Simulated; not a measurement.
Program: an electronic-structure code. Geometries: PBE0-D4/def2-TZVP. ΔE: electronic, gas phase. CBS: MP2 limit from def2 TZ/QZ plus the TZ coupled-cluster correction, frozen cores. This one scheme is used for every species. DFT in def2-TZVPP. One conformer a species, not always the lowest.

Consider the formal exchange of groups at a C–N bond: `NC(O)BF` + SiH₄ → `OC([SiH3])BF` + NH₃.

Problem. Is it downhill or uphill in electronic energy at CCSD(T)/CBS, and by how much? (Best estimate.)

Solution. The calculation gave: Downhill: ΔE = -46.4 kJ/mol.

Problem. What do these levels give: PBE-D4, r2SCAN-D4, PBE0-D4, ωB97M-V, r2SCAN, HF/def2-TZVPP, CCSD/def2-TZVPP, CCSD(T)/def2-TZVPP, MP2/def2-QZVPP, SCS-MP2/def2-QZVPP, HF/CBS(def2), MP2/CBS(def2)? (Best estimate.)

Solution. The program gave: PBE-D4 -43.3, r2SCAN-D4 -44.6, PBE0-D4 -44.4, ωB97M-V -44.5, r2SCAN -43.9, HF/def2-TZVPP -30.2, CCSD/def2-TZVPP -40.3, CCSD(T)/def2-TZVPP -41.2, MP2/def2-QZVPP -48.9, SCS-MP2/def2-QZVPP -44.0, HF/CBS(def2) -31.6, MP2/CBS(def2) -50.7 kJ/mol.

Largest T1 diagnostic among the species: 0.013.

In def2-TZVPP, CCSD(T) changes the Hartree–Fock value by −10.9 kJ/mol (the triples alone add −0.8 kJ/mol) and MP2 changes it by −15.2 kJ/mol. The D4 term adds −4.1 kJ/mol with B3LYP and −2.3 kJ/mol with PBE0; it sums over pairs of atoms, weighted by their polarisabilities, and B3LYP, whose exchange is more repulsive, gets the larger term.

B3LYP here is the variant with VWN-RPA as its local correlation; programs differ in this.

Wall times of runs on species here (4 to 11 atoms): PBE0-D4/def2-TZVPP single point (4 runs), 0.45 to 2.6 s each; CCSD(T)/def2-TZVPP single point (4 runs), 1 s to 2.2 min each. They ran on 2 to 4 threads of various AMD EPYC and Arm Neoverse processors (where recorded). Some hosts were shared, so the times are rough. The program was a development build.
